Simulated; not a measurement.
Results of a calculation; reference values are marked as such.
Spin polarisation of the 5f11 shell in Es. Start: [Rn] 5f(up 5.5, down 5.5) 7s2; electrons of 5f are moved from spin down to spin up, other shells keep equal spins. Code: a radial shooting solver on a logarithmic mesh with Libxc functionals. Model: scalar-relativistic Kohn-Sham, LDA (Slater exchange, Perdew-Wang correlation), spin-polarised, spherical densities, finite nucleus; Fermi nuclear charge, rms radius of each element as measured or else 0.836 A^(1/3) + 0.57 fm.

| moment (Bohr magnetons) | E - E(0) (eV) | e(5f up) (eV) | e(5f down) (eV) | 7s down minus up (eV) | 6p down minus up (eV) | 6s down minus up (eV) |
|---|---|---|---|---|---|---|
| 0 | 0.000 | -4.724 | -4.724 | 0.000 | 0.000 | 0.000 |
| 0.75 | -0.074 | -4.915 | -4.523 | 0.033 | 0.257 | 0.365 |
| 1.5 | -0.294 | -5.098 | -4.314 | 0.065 | 0.513 | 0.731 |
| 2.25 | -0.662 | -5.273 | -4.096 | 0.098 | 0.771 | 1.097 |
| 3 | -1.177 | -5.438 | -3.869 | 0.131 | 1.028 | 1.464 |

At moment 3 the spin-polarisation energy is -1.177 eV and the 5f exchange splitting 1.569 eV, that is 0.523 eV per Bohr magneton; E = -I m^2/4 would give I = 0.523 eV.

Time and hardware: 5 timed runs behind this took 0.38 to 0.39 s of wall time each (median 0.39 s), on one thread (processor not recorded).
